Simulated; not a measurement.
The gradient vanishes at this geometry of [Si3]−.

```xyz
3

Si    -0.4360     0.0000    -1.7563
Si     0.8721     0.0000     0.0000
Si    -0.4360     0.0000     1.7563
```
Charge -1, spin multiplicity 2.

Minimum or saddle, according to B3LYP (VWN5)-D3(BJ)/def2-TZVPD, unrestricted?

Minimum. Vibrational wavenumbers (cm⁻¹): 80, 477, 501. The finite-difference Hessian keeps the D3 coordination weights fixed. Another start of this set ends 21.3 kcal/mol lower at this level (planar, 3 bonds (3 Si with 2 neighbours); C2v). At this point <S²> = 0.79. The multiplicity was held at 2; other spin states were not compared, and one may lie lower.
